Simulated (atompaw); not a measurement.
Building the PAW (atompaw) potential for Ar (PBEsol, non-relativistic).

* Element: Ar (Z = 18)
* Generator: atompaw 4.2.0.5
* Type: PAW
* Functional: PBEsol
* Relativity: non-relativistic
* Frozen core: [Ne]
* Valence charge: 8
* Reference configuration: 3s2 3p6
* Partial waves: 3s (bound): rc 1.20 bohr; 3s channel at -0.25 Ry: rc 1.20 bohr; 3p (bound): rc 1.20 bohr; 3p channel at 0.6 Ry: rc 1.00 bohr
* Local potential: bessel scheme, radius 1.00 bohr
* Core correction: smooth core density matched at 0.80 bohr
* Augmentation charge: sinc compensation charge, radius 1.15 bohr; PAW radius 1.20 bohr; waves and projectors: custom polynom2 7 10 vanderbiltortho

All-electron outer shells of the reference configuration (PBEsol, non-relativistic, ld1.x):

```csv
shell,level (eV),outermost node (bohr),outermost maximum (bohr)
2p,-229.54,–,0.28
3s,-23.97,0.52,1.19
3p,-10.25,0.49,1.30
```

What the tests gave:

- Cutoffs needed: 25 Ry and 45 Ry (the cutoffs (Ry, on a coarse ladder) from which the occupation-weighted sum of valence levels, in a spherical-Bessel basis at the reference potential, stays within 10 and 1 mRy of its value at 400 Ry)
- Ghost test: no extra level below or beside the all-electron valence levels (s, p, d, f tested) (spherical-Bessel basis up to 400 Ry, 20 bohr box)
- Lowest eigenvalue of the overlap operator: 0.15 (s channel)
- Overlap eigenvalues printed by atompaw (projector basis): 0.252, 1.48, 475, 3.19e+05
- Share of each valence orbital outside the PAW sphere: 3s 61 %, 3p 72 %

Generation and tests took about 0.4 s on one core of a shared server CPU.
